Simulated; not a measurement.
Input (wB97X/def2-TZVPD):

Input:
```yaml
crystal:
  periodic: [false, false, false]
  atoms:
    - {symbol: Ga, position_ang: [-0.00000000, -0.00000000, -0.05451688]}
    - {symbol: H, position_ang: [0.00000000, 0.00000000, 1.69002326]}
basis:
  gaussian:
    orbitals: def2-TZVPD
hamiltonian:
  xc: {name: wB97X}
```

Output:

```
WARN dft: RAYON_NUM_THREADS=1 ignored (pool sized by the plan → 1); use --threads N
Functional definition: wB97X
integrals: 0.02 GiB planned
461 factors; their error is unknown
integrals: 0.05 GiB planned
132 factors; integrals over basis functions are off by at most 3.6e-5 eV
mean field: 0.18 GiB planned
mean field evaluation 1: about -52393.7296 eV, gradient 1.7e1 eV
mean field evaluation 2: about -52394.1034 eV, gradient 1.6e1 eV
mean field evaluation 4: about -52394.2948 eV, gradient 3.3e-1 eV
mean field evaluation 8: about -52394.3949 eV, gradient 4.3e-3 eV
mean field -52394.39488918 eV, -1925.4584979809 hartree, gradient 1.2e-5 eV, S^2 0.000000; 0 other end points of the search recorded, 0 dependent functions left out
reference -52394.39486485 eV, -1925.4584970870 hartree; 16, 16 occupied and 47, 47 virtual orbitals, 461 factors
Total energy: -52394.39486485 eV, -1925.4584970870 hartree
```
